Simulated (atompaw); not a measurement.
# Np: PAW (atompaw) pseudisation with PBE, scalar-relativistic reference atom.

atompaw 4.2.0.5 input, output lines left out:

```
Np 93
GGA-PBE scalarrelativistic loggrid 2001 logderivrange -7 5 301
7 7 6 5 0 0
7 0 0
7 1 0
6 2 1
5 3 4
0 0 0
c
c
c
c
c
v
v
c
c
c
c
v
v
c
c
c
v
c
v
3
3.00 2.75 2.90 2.35
n
n
y
-0.6
n
y
0.05
n
bloechl besselshape
4 0 troulliermartins
```

Calculated quality:

```
Cutoffs needed                                           : 30 Ry and 35 Ry (the cutoffs (Ry, on a coarse ladder) from which the occupation-weighted sum of valence levels, in a spherical-Bessel basis at the reference potential, stays within 10 and 1 mRy of its value at 400 Ry)
Ghost test                                               : no extra level below or beside the all-electron valence levels (s, p, d, f tested) (spherical-Bessel basis up to 400 Ry, 20 bohr box)
Lowest eigenvalue of the overlap operator                : 0.01 (d channel)
Overlap eigenvalues printed by atompaw (projector basis) : 0.00878, 0.205, 0.459, 0.752, 2.14, 2.47, 4.02, 12.1
Share of each valence orbital outside the PAW sphere     : 6s 0 %, 7s 65 %, 6p 3 %, 7p 88 %, 6d 33 %, 5f 2 %
```

Generation and tests took about 8.9 s on one core of a shared server CPU.
